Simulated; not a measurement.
Gas-phase reaction R1 → P1 + P2, each structure at its B3LYP-D3(BJ)/def2-TZVP stationary point, reached from a drawn start (curvature not checked).
R1, F2Fe (SMILES [F][Fe][F]) (charge 0, multiplicity 5):
```tsv
atom	x (Å)	y (Å)	z (Å)
Fe	0.0000	0.0000	-0.0001
F	1.7586	-0.0036	0.0080
F	-1.7587	0.0036	-0.0079
```
P1, FFe (SMILES [F][Fe]) (charge 0, multiplicity 6):
```xyz
2

Fe    -0.009    -0.019    -0.893
F      0.009     0.019     0.893
```
P2: F atom, charge 0, multiplicity 2.

P less R. No zero-point or thermal terms; open shells are unrestricted; no spin–orbit coupling. The spin states of the d-block species are the ones drawn and need not be the lowest.

Cores are frozen in the correlated methods.

The values were computed with an electronic-structure code (Gaussian basis) for Hartree–Fock, density functionals and correlated methods. All values are computed, each at the level named.

**Question.** Give the reaction energy at the level HF/def2-SVP.

**Answer.** 3.58 eV

**Question.** What is the computed reaction energy (B3LYP/def2-TZVPP)?

**Answer.** 5.80 eV

**Question.** What reaction energy does MP2/def2-QZVPP give?

**Answer.** 6.00 eV

The program is a quantum-chemistry and plane-wave code.
